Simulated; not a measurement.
F I, 9 electrons, occupied as [He] 2s1.5 2p5 3s0.5 (fractional occupations, a model configuration).

Calculated with a radial shooting solver on a logarithmic mesh with Libxc functionals: non-relativistic Kohn-Sham, MS2 meta-GGA, spin-unpolarised, spherical densities, point nucleus; meta-GGA in the generalised Kohn-Sham scheme.

Energy parts (Ry):
part                      energy
total                 -198.23052
kinetic                197.72241
electron-nucleus      -471.27058
Hartree                 95.36181
exchange-correlation   -20.04417

Orbitals (lengths in bohr, moments of r in powers of bohr):
orbital,occ.,eigenvalue (Ry),<r>
1s,2,-49.56919,0.1761
2s,1.5,-2.73194,0.9788
2p,5,-1.23469,1.039
3s,0.5,-0.11855,5.667

The highest occupied level is 3s at -1.613 eV. The density falls to 0.001 e/bohr^3 at r = 3.21 bohr. Virial ratio -V/T = 2.00257. Summed over all electrons, <r^2> = 27.69 bohr^2, which gives a Langevin (diamagnetic) susceptibility term of -21.9 x 10^-6 cm^3/mol. The electron density at the nucleus is 444.8 e/bohr^3.

Timing: the run behind this needed 0.07 s (wall time) on one thread (processor not recorded).
